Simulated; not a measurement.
`[GeH3][SnH3]` + `C1=CN1` → `[GeH3][N]1C=C1` + `[SnH4]` at 700 K and 1 bar (cleavage of the Ge–Sn bond).

Isolated molecules relaxed with PBE0-D4/def2-TZVP; ΔE leaves out vibrations. CCSD(T)/CBS is the MP2 limit (def2-TZVPP, def2-QZVPP) plus CCSD(T) − MP2 in def2-TZVPP, frozen cores. Elements past krypton have def2 core potentials. For Ge, Sn outer-core shells are correlated without core-valence functions, which leaves a few kJ/mol of doubt a bond. Scalar relativity is left out up to krypton.

| species | CCSD(T)/CBS energy (Eh) | H − E (kJ/mol) | S (J/(mol·K)) |
| --- | --- | --- | --- |
| `[GeH3][SnH3]` | -2293.72326 | 177.6 | 415.8 |
| `C1=CN1` | -132.46664 | 155.6 | 307.6 |
| `[GeH3][N]1C=C1` | -2209.77329 | 215.9 | 426.3 |
| `[SnH4]` | -216.39156 | 106.0 | 282.9 |

H − E and S are ideal-gas, rigid-rotor, harmonic terms from PBE0-D4/def2-TZVP. 1 Eh = 2625.50 kJ/mol, R = 8.31446 J/(mol·K).

Question: By hand: ΔE, ΔH, ΔS and ΔG.

Answer: ΔE = (-2209.77329) + (-216.39156) − (-2293.72326) − (-132.46664) = 0.02505 Eh = 65.8 kJ/mol. Δ(H − E) = 215.9 + 106.0 − 177.6 − 155.6 = -11.3, so ΔH = 54.5 kJ/mol. ΔS = 426.3 + 282.9 − 415.8 − 307.6 = -14.2 J/(mol·K). ΔG = 54.5 − 700 × (-14.2)/1000 = 64.4 kJ/mol.

Question: By hand: the equilibrium constant, and the temperature at which ΔG would vanish if ΔH and ΔS stayed fixed.

Answer: log₁₀ K = −ΔG/(RT ln 10) = -4.8. ΔH and −TΔS have one sign here, so there is no such temperature.

The number of gas molecules stays the same, so ΔS is small and ΔH decides. A doubt of 5 kJ/mol in ΔE shifts log₁₀ K by 0.4 here. These are equilibria of isolated gas molecules and say nothing of rates. Largest T1 diagnostic: 0.013 (customary marks: 0.02 for closed shells, 0.045 for open ones).

Wall-clock times of runs on species here (5 to 9 atoms): PBE0-D4/def2-TZVPP single point (4 runs), 0.6 to 3.1 s each; PBE0-D4/def2-TZVP relaxation (4 runs), 2.6 to 22 s each; MP2/def2-QZVPP single point (3 runs), 4.4 to 24 s each; PBE0-D4/def2-TZVP vibrational analysis (4 runs), 22 s to 2.4 min each. They ran on 2 threads of AMD EPYC 7R13 or Arm Neoverse V2 (where recorded). Some hosts were shared with other jobs. The program was a development build.
